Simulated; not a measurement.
Reactions of CH5BFNO (`OCNBF`).

Calculated with an electronic-structure code (gas phase, PBE0-D4/def2-TZVP geometries, no zero-point term in ΔE). CCSD(T)/CBS adds triple-zeta CCSD(T) − MP2 to the extrapolated MP2 energy (def2 sets, frozen cores). This one scheme is used for every species. Functionals use def2-TZVPP. B3LYP here is the variant with VWN-RPA as its local correlation; programs differ in this. def2 core potentials past Kr. For Br, Ge, Sn outer-core shells are correlated without core-valence functions, which leaves a few kJ/mol of doubt a bond. Scalar relativity is left out up to krypton. One conformer a species, not always the lowest.

```csv
reaction,HF/CBS(def2) (kcal/mol),MP2/CBS(def2) (kcal/mol),B3LYP-D4 (kcal/mol),r2SCAN-D4 (kcal/mol)
`OCNBF` + `[SiH3][SiH2]OBCl` → `FBO[SiH2][SiH3]` + `OCNBCl`,-2.6,-3.7,-3.3,-3.3
`OCNBF` + `CC(Br)Br` → `CBNCO` + `FC(Br)Br`,46.5,46.7,41.8,40.9
`OCNBF` + `[OH][SnH3]` → `OC[O][SnH3]` + `NBF`,-0.1,1.4,0.2,0.1
`OCNBF` + `BC[SiH3]` → `BCBF` + `OCN[SiH3]`,16.8,18.0,18.6,18.8
`OCNBF` + `[NH2][GeH3]` → `NBF` + `OC[NH][GeH3]`,-0.4,-1.8,-1.7,-1.6
`OCNBF` + `[CH3][Al]([OH])[F]` → `OBNCO` + `[CH3][Al]([F])[F]`,-6.2,-7.6,-6.6,-6.8
`OCNBF` + `C[SiH2]N` → `C[SiH2]NCO` + `NBF`,-1.2,-1.9,-2.4,-2.2
`OCNBF` + `CCO[SiH3]` → `CCOBF` + `OCN[SiH3]`,5.4,4.7,4.7,4.3
```

(1) Give the CCSD(T)/CBS values in the same order. (Estimate.)

Largest T1 diagnostic: 0.014, for `[OH][SnH3]`.

## Answers

(1) The calculation gave: -3.6, 44.4, 0.9, 18.1, -1.6, -7.4, -1.9, 4.4 kcal/mol.

Wall times of runs on species here (5 to 14 atoms): PBE0-D4/def2-TZVPP single point (22 runs), 0.45 to 3.8 s each; PBE0-D4/def2-TZVP vibrational analysis (13 runs), 11 s to 2.7 min each. They ran on 2 to 4 threads of various AMD EPYC, Arm Neoverse and Intel Xeon processors (where recorded). Some hosts were shared with other jobs. The program was a development build.
